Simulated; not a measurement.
Q: Charge is removed step by step from the 1s1/2 level of neutral scandium, starting from [Ar] 3d1 4s2. Code: a radial shooting solver on a logarithmic mesh with Libxc functionals. Model: Dirac Kohn-Sham, PBEsol, spin-unpolarised, spherical densities, finite nucleus; open shells fill j = l - 1/2 first; Fermi nuclear charge, rms radius 3.5459 fm. At the starting occupation the eigenvalue is -4390.9 eV. Estimate the energy to remove one whole electron from this level, the eigenvalue at the end, and how far E(n) bends from a straight line.

A: Delta-SCF 4513.1 eV; final eigenvalue -4635.0 eV; the deviation from the straight line is -30.556 eV at 0.5 electron removed, the largest on the grid computed. Slater's transition state (half an electron removed) gives 4513.2 eV. Integrating minus the eigenvalue over the occupation (Janak's theorem) gives 4513.1 eV. The mean slope of the eigenvalue, de/dn, is 244 eV per electron.

Cost: 9 timed runs behind this needed 0.18 to 0.21 s of wall time each (median 0.19 s), on one thread (processor not recorded).
